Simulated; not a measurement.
An input meant for [CeCl6]3- (CeCl6³⁻) (charge -3, doublet; atoms displaced at random, 0.03 Å in each coordinate).

```yaml
crystal:
  periodic: [false, false, false]
  atoms:
    - {symbol: Ce, position_ang: [-0.054221, 0.023456, -0.058535]}
    - {symbol: Cl, position_ang: [0.009655, -0.006342, 2.820767]}
    - {symbol: Cl, position_ang: [0.012042, 0.028788, -2.795268]}
    - {symbol: Cl, position_ang: [2.866488, 0.040815, 0.051261]}
    - {symbol: Cl, position_ang: [-2.868609, 0.008271, -0.022235]}
    - {symbol: Cl, position_ang: [0.038566, 2.833678, 0.036324]}
    - {symbol: Cl, position_ang: [0.019055, -2.806366, -0.011961]}
basis:
  gaussian: {orbitals: def2-TZVP}
total_charge: -3
magnetization: {spin_polarized: true, initial_magnetization: 1}
hamiltonian: {xc: {name: wB97X-V}}
outputs: {forces: true}
```

```sh
$ dft run in.yaml --threads 4 --pin off --events-out ev --progress --plain --max-ram 6963MiB
```

It prints (some lines left out):

```
Error: YAML parse error: error: line 16 column 1: unknown field `outputs`, expected one of crystal, accuracy, basis, kpoints, hamiltonian, magnetization, projection, total_charge, correlation, batch, efield, external_charges, scf, relax, neb, saddle, md, ramp, phonons, dielectric, real_time, elastic, magnetic_configurations, gw, evaluate, workflow, output, checkpoint, execution
14 | magnetization: {spin_polarized: true, initial_magnetization: 1}
15 | hamiltonian: {xc: {name: wB97X-V}}
16 | outputs: {forces: true}
```

(1) What is wrong with this run?

Results:

(1) The input holds a key that doesn't belong there. The input was rejected before any iteration.

Timing: the calculation behind this (7 atoms in its input) lasted 0.05 s of wall time on 4 threads of Arm Neoverse V1. The host was shared with other jobs. The program was a development build.
